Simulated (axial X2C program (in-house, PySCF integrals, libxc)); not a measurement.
# Which molecule has these constants?

Computed with an in-house relativistic program for diatomic molecules, spin-free (one-electron X2C) or two-component (2c: spin–orbit coupling with atomic mean-field Coulomb and Gaunt terms, which also bring small scalar terms), in Dyall basis sets with cores contracted in-house; open shells are unrestricted.

A two-component PBE0 calculation in a Dyall 3-zeta basis gave Re = 2.200 Å, ωe = 598.7 cm⁻¹, De = 2.77 eV, Ω = 0.

Question: Which molecule is it?
A. BeCl⁺
B. BeF⁺
C. BeBr⁺
D. BeAt⁺

Answer: D. The others have BeBr⁺ 1.859 Å and 868.8 cm⁻¹ (Ω = 0); BeCl⁺ 1.716 Å and 1020.7 cm⁻¹ (Ω = 0); BeF⁺ 1.312 Å and 1462.2 cm⁻¹ (Ω = 0).

Each entry is the lowest single determinant of a limited PBE0 search at one distance. De goes to single-determinant-based atoms at the same level (for ions the charge split of lowest energy) and is withheld (n/a) where an atom does not fit its ground term or J level. Main or longest-lived isotopes. Some light 2c atoms are not at their ground J level, so De misses part of their lowering (0.04 eV or less). The functionals have no current term, which raises determinants with orbital currents.

Time and hardware: 4 timed runs behind this (inputs of 2 atoms) took 1.8 to 9.3 s of wall time each, on one thread of Arm Neoverse V1 or Intel Xeon Platinum 8488C (Sapphire Rapids). The hosts were shared, so the times are rough.
